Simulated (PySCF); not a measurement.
A side-by-side comparison of computed properties.

First species: C4H13NSi3.
Z-matrix (Å and degrees, GFN2-xTB geometry), rows numbered from 1:
```
N 
C   1  1.4616
C   2  1.4970  1  113.30
C   3  1.3443  2  128.48  1    88.17
Si  4  1.8730  3   94.59  2  -176.25
C   3  1.5087  2  125.46  1   -87.97
Si  6  1.8997  3  112.12  2   -67.99
Si  6  1.8967  3  114.15  2    59.88
H   1  1.0148  2  110.02  3    62.56
H   1  1.0156  2  109.45  3   -55.33
H   2  1.0935  1  107.64  3  -122.22
H   2  1.0952  1  107.01  3   121.12
H   4  1.0786  3  126.95  2     3.87
H   5  1.4615  4  118.49  3  -111.87
H   5  1.4631  4  117.39  3   110.33
H   7  1.4673  6  111.62  3    73.21
H   7  1.4647  6  108.67  3  -166.75
H   7  1.4663  6  109.64  3   -46.73
H   8  1.4700  6  109.98  3    47.47
H   8  1.4633  6  109.13  3   167.15
H   8  1.4691  6  111.83  3   -72.50
```

Second species: C7H8F2O.
SMILES: `FC(F)OCC1=CC=CC1`

Levels: PBE0/pcSseg-1 for dipole moment, HOMO energy, LUMO energy and HOMO–LUMO gap; GFN2-xTB for rotational constant A and rotational constant C. Geometries: GFN2-xTB. Each species is one conformer at its optimised geometry, gas phase, non-relativistic unless stated. Electronic properties by PySCF.

Dipoles, sizes and rotational constants follow the conformer. The torsions of the flexible species, by atom-mapped SMILES:
- `[NH2:1][CH2:2][C:3]1=[CH:4][SiH2:5][C:6]1([SiH3:7])[SiH3:8]`: N1–C2–C3–C4 88°, H–N1–C2–C3 63°, H–N1–C2–C3 -55°
- `[F:1][CH:2]([F:3])[O:4][CH2:5][C:6]1=[CH:7][CH:8]=[CH:9][CH2:10]1`: F1–C2–O4–C5 -59°, C2–O4–C5–C6 180°, O4–C5–C6–C7 0°

Task: Which has the higher HOMO energy?

Result: The second: -6.37 eV against -6.82 eV, a difference of 0.45 eV.

Task: Which of the two has the higher rotational constant C, and by how much?

Result: The first: 0.901 GHz against 0.559 GHz, a difference of 0.342 GHz.

Task: Which of the two has the higher HOMO–LUMO gap, and by how much?

Result: The first: 6.30 eV against 5.69 eV, a difference of 0.61 eV.

Task: Which has the higher rotational constant A?

Result: The second: 4.053 GHz against 1.250 GHz, a difference of 2.803 GHz.

Task: Which of the two has the higher LUMO energy, and by how much?

Result: The first: -0.52 eV against -0.68 eV, a difference of 0.16 eV.

On the first: A dipole of 1.27 D is allowed in C1, and pure rotational transitions are dipole-allowed. In atomic units the dipole is 0.50 e·bohr (1 au = 2.5417 D).

On the second: The dipole equals about 4.3 × 10⁻³⁰ C·m (1 D = 3.33564 × 10⁻³⁰ C·m).

Time and hardware: of two timed runs behind this (PBE0/pcSseg-1 NMR shielding; inputs of 18 to 21 atoms), the shorter needed 41 s of wall time and the longer 61 s, on one thread of Arm Neoverse V1 (where recorded). Some hosts were shared with other jobs.
